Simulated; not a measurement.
Born–Oppenheimer molecular dynamics of C2H8O2Si (13 atoms, charge 0, multiplicity 1). It starts from a rough guess of a transition structure, not a stationary point.

These are results of UKS CAM-B3LYP-D4/STO-3G, not measurements.

* ensemble: NVE (velocity Verlet)
* time step: 0.5 fs
* steps asked: 118
* starting velocities drawn for: 100 K
* seed: 352474

First frame:

```xyz
13
Properties=species:S:1:pos:R:3
Si 0.663 0.102 1.196
O -0.045 -0.449 -0.657
C -0.380 -1.739 -1.105
O -0.115 1.417 1.611
C -0.204 1.874 0.252
H -0.295 0.817 -0.643
H 2.067 0.279 0.862
H 0.269 -1.043 1.988
H -1.268 -2.120 -0.589
H -0.590 -1.677 -2.176
H 0.451 -2.430 -0.948
H 0.603 2.572 0.042
H -1.157 2.398 0.166
```

Task: What does the run give?

Result: The run went to its last step.

```
steps done                                               : 118
time covered                                             : 59 fs
mean temperature over the second half                    : 1156 K
spread of the potential energy over the second half      : 23.8 meV per atom
mean potential energy of the second half above the start : -115.8 meV per atom
```

The conserved energy stayed within 1 meV per atom of its start (net change -0.65 meV per atom), so the integration is sound. The system heated up, since it started high on the potential surface and ran downhill. A run of 0.059 ps of so small a system gives no equilibrium averages. The orbitals stay closed-shell, which can raise the energy where a bond breaks towards radicals; this wasn't checked here. Limits of this set-up: minimal basis.

Task: What happens to the structure?

Result: The step under study would form O2–H6, Si1–C5 and break Si1–O2, C5–H6. These pairs go: O2–H6 1.29 → 3.29 Å, Si1–C5 2.19 → 2.87 Å, Si1–O2 2.06 → 1.78 Å, C5–H6 1.39 → 1.02 Å. In the last frame they stand as before the step (other bonds may differ from the relaxed reactants and products). It ends as one piece, C2H8O2Si. Pairs count as bonded within 1.25 times the sum of covalent radii (0.12 Å more for H–H). The details hang on the random start.

Task: How do temperature and energy run in time?

Result: 
| time (fs) | T (K) | potential energy less start (eV) | conserved less start (meV/atom) |
| --- | --- | --- | --- |
| 0.0 | 100 | 0.000 | 0.00 |
| 1.5 | 199 | -0.140 | 0.04 |
| 3.0 | 572 | -0.673 | -0.21 |
| 4.5 | 906 | -1.156 | -0.80 |
| 6.0 | 823 | -1.025 | 0.20 |
| 7.5 | 1230 | -1.615 | -0.63 |
| 9.0 | 1536 | -2.051 | -0.70 |
| 10.5 | 1351 | -1.780 | -0.11 |
| 12.0 | 1282 | -1.680 | 0.01 |
| 13.5 | 1504 | -1.999 | -0.25 |
| 15.0 | 1677 | -2.254 | -0.92 |
| 16.5 | 1337 | -1.756 | 0.20 |
| 18.0 | 1523 | -2.033 | -0.72 |
| 19.5 | 1627 | -2.179 | -0.64 |
| 21.0 | 1334 | -1.756 | -0.05 |
| 22.5 | 1256 | -1.645 | -0.12 |
| 24.0 | 1368 | -1.807 | -0.35 |
| 25.5 | 1364 | -1.807 | -0.74 |
| 27.0 | 1090 | -1.404 | 0.33 |
| 28.5 | 1351 | -1.788 | -0.77 |
| 30.0 | 1403 | -1.858 | -0.39 |
| 31.5 | 1308 | -1.720 | -0.15 |
| 33.0 | 1363 | -1.798 | -0.22 |
| 34.5 | 1487 | -1.978 | -0.40 |
| 36.0 | 1437 | -1.911 | -0.75 |
| 37.5 | 1132 | -1.465 | 0.16 |
| 39.0 | 1200 | -1.575 | -0.86 |
| 40.5 | 991 | -1.269 | -0.15 |
| 42.0 | 875 | -1.105 | -0.22 |
| 43.5 | 904 | -1.146 | -0.19 |
| 45.0 | 1027 | -1.323 | -0.37 |
| 46.5 | 1053 | -1.361 | -0.49 |
| 48.0 | 1024 | -1.317 | -0.21 |
| 49.5 | 1078 | -1.400 | -0.69 |
| 51.0 | 895 | -1.131 | -0.09 |
| 52.5 | 894 | -1.132 | -0.32 |
| 54.0 | 948 | -1.207 | -0.13 |
| 55.5 | 1156 | -1.505 | -0.29 |
| 57.0 | 1372 | -1.814 | -0.42 |
| 58.5 | 1568 | -2.092 | -0.37 |

Time of the run: 16 min on 1 thread of Intel(R) Xeon(R) Processor @ 2.50GHz (Skylake/Cascade Lake), with other jobs on the host, peak memory 0.17 GiB.
